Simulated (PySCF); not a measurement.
# What settings do to a single point of Dy(OH)3

The sound run of Dy(OH)3 (singlet in the valence; each metal's 4f electrons, 9 of them, lie in its core potential, out of spins and levels) uses PySCF 2.14.0, RKS PBE, Dy lcecp-1-SVP with ECP55, O def2-SVP, H def2-SVP; non-relativistic Hamiltonian with scalar-relativistic core potentials where named; density fitting; no spin-orbit coupling, grid (50, 194), threshold 1e-8 Eh and 55 cycles, at the relaxed geometry:

```xyz
7

Dy    0.0000    0.0000    0.0316
O     2.0530    0.0000    0.1241
H     3.0159    0.0000    0.2039
O    -1.0265    1.7780    0.1241
H    -1.5080    2.6118    0.2039
O    -1.0265   -1.7780    0.1241
H    -1.5079   -2.6118    0.2039
```

There Dy1 has a Mulliken charge of 0.85 e and the dipole about the centre of mass is 0.28 D. Each run below changes one thing and starts from free metal ions and neutral atoms unless it says otherwise; with 55 cycles, smearing, a level shift and second-order steps follow where DIIS fails, and their cycles count. Energy shifts count from the sound run. On f atoms grids over 110 angular points are at least (60, 302).

```tsv
change	outcome	cycles	energy shift (eV)	largest force component (eV/Å)	charge on Dy1 (e)	dipole about the centre of mass (D)
charge changed by +5, spin kept, limit 68 cycles	refused	–	–	–	–	–
threshold 1e-06	converged	7	0.0000	0.01	0.85	0.28
```

Problem. One further run converged with energy shift (eV) 0.48, largest force component (eV/Å) 2.16, charge on Dy1 (e) 0.92, dipole about the centre of mass (D) 0.32. Which change was it?
A. cycle limit 3
B. start from a density of up to 30 smeared cycles (not counted)
C. all coordinates × 1.05

Solution. C.

Problem. And the other changes listed?

Solution. 
| change | outcome | cycles | energy shift (eV) | largest force component (eV/Å) | charge on Dy1 (e) | dipole about the centre of mass (D) |
| --- | --- | --- | --- | --- | --- | --- |
| cycle limit 3 | not converged | 3 | – | – | – | – |
| start from a density of up to 30 smeared cycles (not counted) | converged | 8 | 0.0000 | 0.01 | 0.85 | 0.28 |

Forces carry noise of the integration grid, about 0.01 to 0.03 eV/Å.

An lcecp potential fixes the number of 4f electrons, so in runs with it no electron can move into or out of that shell.

Cost: 6 of the runs behind this (PySCF; inputs of 7 atoms; 1 unconverged or failed) lasted 0.8 to 49 s of wall time each (median 3.6 s), on 2 threads of Arm Neoverse V1. The hosts were shared with other jobs.
